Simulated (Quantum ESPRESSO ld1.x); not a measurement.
The fermium ion Fm56+, 44 electrons, occupied as [Kr] 4d8. Method: Dirac Kohn-Sham, PBEsol, spin-unpolarised, spherical densities, point nucleus; open shells are shared between the two j in proportion to 2j + 1; computed with ld1.x of Quantum ESPRESSO 7.5.

Normalised radial functions P(r) = r R(r) (large component), r in bohr:

r            4p1/2    4d5/2
0.0005019   0.0557   0.0000
0.0006483   0.0678   0.0000
0.0008374   0.0831   0.0000
0.001073    0.1016   0.0001
0.001386    0.1259   0.0001
0.001791    0.1570   0.0003
0.002313    0.1973   0.0006
0.002988    0.2493   0.0013
0.003829    0.3139   0.0026
0.004946    0.3987   0.0052
0.006389    0.5042   0.0104
0.008253    0.6305   0.0207
0.01066     0.7714   0.0403
0.01377     0.9092   0.0767
0.01765     1.0064   0.1393
0.0228      1.0128   0.2483
0.02945     0.8491   0.4218
0.03804     0.4475   0.6719
0.04914    -0.1927   0.9823
0.06297    -0.9028   1.2680
0.08134    -1.4012   1.3891
0.1051     -1.2438   1.1162
0.1357     -0.2408   0.3096
0.1753      1.2115  -0.8720
0.2247      2.2013  -1.8636
0.2902      2.1531  -2.1367
0.3749      1.2931  -1.5630
0.4842      0.4644  -0.7199
0.6255      0.0907  -0.1921
0.8016      0.0090  -0.0279
1.035       0.0003  -0.0016
1.338       0.0000  0.0000

4p1/2: eigenvalue -4344.2 eV, 2 radial nodes at r = 0.0458, 0.142 bohr, <r> = 0.257 bohr, 90 % of the charge inside 0.370 bohr. 4d5/2: eigenvalue -3527.0 eV, 1 radial node at r = 0.146 bohr, <r> = 0.282 bohr, 90 % of the charge inside 0.411 bohr.

Timing: the run behind this took 0.63 s on one thread (processor not recorded).
